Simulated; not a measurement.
`C[Si](F)(F)F` + H₂O → `C[Si](O)(F)F` + H–F at 298.15 K and 1 bar (formal hydrolysis of the Si–F bond).

Isolated molecules relaxed with PBE0-D4/def2-TZVP; ΔE leaves out vibrations. CBS: MP2 limit from def2 TZ/QZ plus the TZ coupled-cluster correction, frozen cores. This one scheme is used for every species. Each species was taken in one conformer, which may not be the lowest.

```tsv
species	CCSD(T)/CBS energy (Eh)	H − E (kJ/mol)	S (J/(mol·K))
`C[Si](F)(F)F`	-628.55041	140.1	315.1
H₂O	-76.37941	66.4	188.7
`C[Si](O)(F)F`	-604.51944	171.1	334.4
H–F	-100.39570	33.5	173.6
```

H − E and S are ideal-gas, rigid-rotor, harmonic terms from PBE0-D4/def2-TZVP, for one conformer and one mirror image of each species. 1 Eh = 2625.50 kJ/mol, R = 8.31446 J/(mol·K).

Question: By hand: ΔE, ΔH, ΔS and ΔG.

Answer: ΔE = (-604.51944) + (-100.39570) − (-628.55041) − (-76.37941) = 0.01468 Eh = 38.5 kJ/mol. Δ(H − E) = 171.1 + 33.5 − 140.1 − 66.4 = -1.9, so ΔH = 36.6 kJ/mol. ΔS = 334.4 + 173.6 − 315.1 − 188.7 = 4.2 J/(mol·K). ΔG = 36.6 − 298.15 × (4.2)/1000 = 35.3 kJ/mol.

Question: By hand: the equilibrium constant, and the temperature at which ΔG would vanish if ΔH and ΔS stayed fixed.

Answer: log₁₀ K = −ΔG/(RT ln 10) = -6.2. ΔG = 0 at ΔH/ΔS = 8714 K, far beyond where these terms or the molecules hold.

The number of gas molecules stays the same, so ΔS is small and ΔH decides. A doubt of 5 kJ/mol in ΔE shifts log₁₀ K by 0.9 here. Other conformers and mirror images would add mixing entropy, several J/(mol·K) or more a flexible species. These are equilibria of isolated gas molecules and say nothing of rates. Largest T1 diagnostic: 0.011 (customary marks: 0.02 for closed shells, 0.045 for open ones).

Wall-clock times of runs on species here (2 to 9 atoms): PBE0-D4/def2-TZVP relaxation (4 runs), 0.76 to 17 s each; PBE0-D4/def2-TZVP vibrational analysis (4 runs), 0.8 to 72 s each. They ran on 2 to 4 threads of AMD EPYC 7B13 (where recorded). Some hosts were shared, so the times are rough. The program was a development build.
